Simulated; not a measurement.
Th XXXIII, configuration [Kr] 4d10 4f12 (the NIST ground configuration).

Calculated with a radial shooting solver on a logarithmic mesh with Libxc functionals: Dirac Kohn-Sham, exchange-only PBE, spin-unpolarised, spherical densities, finite nucleus; open shells fill j = l - 1/2 first; Fermi nuclear charge, rms radius 5.7848 fm.

Energy parts (hartree):
total: -26022.1961
kinetic: 31545.2245
electron-nucleus: -64667.1053
Hartree: 7516.5741
exchange: -416.8893

Orbitals (lengths in bohr, moments of r in powers of bohr):
orbital  occ.  eigenvalue (hartree)      <r^2>      <r>
1s1/2       2             -4067.481  0.0002787  0.01411
2s1/2       2             -783.2936   0.004117  0.05845
2p1/2       2             -756.9037   0.002847  0.04744
2p3/2       4             -630.6288   0.004013  0.05738
3s1/2       2             -222.8663    0.02653   0.1518
3p1/2       2             -210.7474    0.02386   0.1427
3p3/2       4             -181.7013    0.02995   0.1605
3d3/2       4             -162.1542    0.02251   0.1385
3d5/2       6             -156.1757    0.02413   0.1438
4s1/2       2             -81.14874     0.1203   0.3265
4p1/2       2             -75.67670     0.1196   0.3242
4p3/2       4             -67.85447     0.1447   0.3573
4d3/2       4             -59.03018     0.1420   0.3516
4d5/2       6             -57.53695     0.1495   0.3612
4f5/2       6             -46.05213     0.1356   0.3428
4f7/2       6             -45.64732     0.1389   0.3471
5s1/2       0             -40.11246     0.4272   0.6192
5p1/2       0             -37.73903     0.4443   0.6304
5p3/2       0             -35.14177     0.5117   0.6768

The highest occupied level is 4f7/2 at -1242.1 eV. For comparison, the ionisation energy in NIST's Atomic Spectra Database is 1240 eV (theoretical). In exact Kohn-Sham theory the highest level is minus the ionisation energy, but local and semilocal functionals leave it too shallow, through self-interaction and a potential that decays too fast; potentials with the right tail come closer. The density falls to 0.001 e/bohr^3 at r = 1.12 bohr. Summed over all electrons, <r^2> = 4.657 bohr^2, which gives a Langevin (diamagnetic) susceptibility term of -3.69 x 10^-6 cm^3/mol.

Beside tabulated values, note that spin-unpolarised runs miss the spin-polarisation part of the exchange energy of open shells.

The run behind this took 0.11 s on one thread (processor not recorded).
